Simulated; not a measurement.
Al(PMe2H)F3 (C₂H₇AlF₃P). The state is a triplet with charge 0. Geometry PBE0-D4/def2-SVP, that of the neutral singlet; atoms count from 1.

```xyz
14

Al   -0.067    2.118    0.404
P     0.144   -0.292    0.551
C    -1.421   -1.051    0.014
C     1.414   -0.817   -0.645
H     0.479   -0.981    1.742
H    -2.200   -0.833    0.759
H    -1.334   -2.136   -0.131
H    -1.704   -0.561   -0.930
H     1.165   -0.338   -1.604
H     2.392   -0.439   -0.317
H     1.453   -1.909   -0.764
F    -0.476    1.950   -1.220
F     1.455    2.725    0.712
F    -1.302    2.565    1.429
```

At PBE0-D4/def2-TZVP a singlet of charge 0 lies 6.40 eV below the triplet at the same geometry.

Question: Estimate the Mulliken populations from the PBE0/def2-TZVP orbitals of the program.

Answer: 
```csv
atom,charge (e),spin (α − β)
Al1,0.73,0.23
P2,-0.19,1.45
C3,-0.26,-0.03
C4,-0.24,-0.03
H5,0.12,-0.01
H6,0.15,0.03
H7,0.13,0.08
H8,0.16,0.02
H9,0.15,0.02
H10,0.15,0.03
H11,0.12,0.09
F12,-0.35,0.05
F13,-0.34,0.04
F14,-0.34,0.03
```
Mulliken values depend strongly on the basis.

Question: Where does the spin sit?

Answer: Summed by element: Al 0.23, P 1.45, C -0.06, H 0.26, F 0.12, of 2 unpaired in all. Largest on single atoms: P2 1.45, Al1 0.23, H11 0.09.

Question: And the Mayer bond orders between heavy atoms (over 0.3)?

Answer: Al1–P2 0.64 (2.42 Å); Al1–F12 1.00 (1.68 Å); Al1–F13 1.07 (1.67 Å); Al1–F14 1.08 (1.67 Å); P2–C3 0.62 (1.82 Å); P2–C4 0.57 (1.82 Å).
